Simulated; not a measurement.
Spin polarisation of the 3d8 shell in neutral nickel. Start: [Ar] 3d(up 4, down 4) 4s2; electrons of 3d are moved from spin down to spin up, other shells keep equal spins. All-electron calculation, scalar-relativistic Kohn-Sham, PBE, spin-polarised, spherical densities, finite nucleus; Fermi nuclear charge, rms radius of each element as measured or else 0.836 A^(1/3) + 0.57 fm. Program: a radial shooting solver on a logarithmic mesh with Libxc functionals. Estimate the energy gained and the exchange splitting at a moment of 2 Bohr magnetons.

Answer. At moment 2 the spin-polarisation energy is -0.988 eV and the 3d exchange splitting 1.975 eV, that is 0.988 eV per Bohr magneton; E = -I m^2/4 would give I = 0.988 eV.

Run times: of two timed runs behind this, the shorter took 0.19 s of wall time and the longer 0.2 s, on one thread (processor not recorded).
